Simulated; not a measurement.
Ideal-gas functions of C₂H₅BS, SMILES `BSC=C` at 500 K and 1 bar, from a frequency run at PBE0-D4/def2-TZVP.

Molar mass 71.94 g/mol, point group Cs (symmetry number 1), electronic degeneracy 1, moments of inertia 22.819, 137.976, 160.795 u Å². Harmonic wavenumbers (cm⁻¹, unscaled): 94, 227, 408, 453, 633, 711, 801, 849, 923, 945, 1002, 1046, 1186, 1286, 1417, 1674, 2604, 2711, 3162, 3192, 3254.

Use S(trans) = R[1.5 ln M + 2.5 ln T − 1.1517]; rotational temperatures θ = 24.2544 K / I; S(rot) = R[ln(√π/σ · √(T³/θAθBθC)) + 1.5]; for each mode x = 1.438777 ν̃/T, S = R[x/(eˣ − 1) − ln(1 − e⁻ˣ)] and H = RT x/(eˣ − 1); 1 cm⁻¹ = 0.0119627 kJ/mol; R = 8.31446 J/(mol·K).

Question: By hand: the entropy, in J/(mol·K).

Answer: Translation 172.9. Rotation: θ = 1.0629, 0.1758, 0.1508 K, giving 109.6. Vibration, mode by mode: 19.21, 12.00, 7.44, 6.68, 4.39, 3.68, 3.00, 2.69, 2.27, 2.16, 1.90, 1.72, 1.25, 0.99, 0.73, 0.39, 0.04, 0.03, 0.01, 0.01, 0.01, in all 70.6. Electronic 0.0. Sum 353.1 J/(mol·K).

Question: By hand: H − E and G − E in kJ/mol, counted from the electronic energy.

Answer: Zero-point energy ½ × 28578 × 0.0119627 = 170.9; thermal vibration 19.9; translation, rotation and pV give 4 RT = 16.6. H − E = 207.4 kJ/mol, and G − E = 207.4 − 500 × 353.1/1000 = 30.8 kJ/mol.

Vibration gives 20 % of the entropy, 19.2 J/(mol·K) of it from the mode under 150 cm⁻¹: soft modes count most, and the harmonic formula is weakest for them. The sum counts one conformer and one mirror image; others add a mixing term.

Wall times of runs on this molecule (9 atoms): PBE0-D4/def2-TZVP relaxation, 20 s; PBE0-D4/def2-TZVP vibrational analysis, 1.8 min. They ran on 2 threads of AMD EPYC 7B13. The hosts were shared with other jobs. The program was a development build.
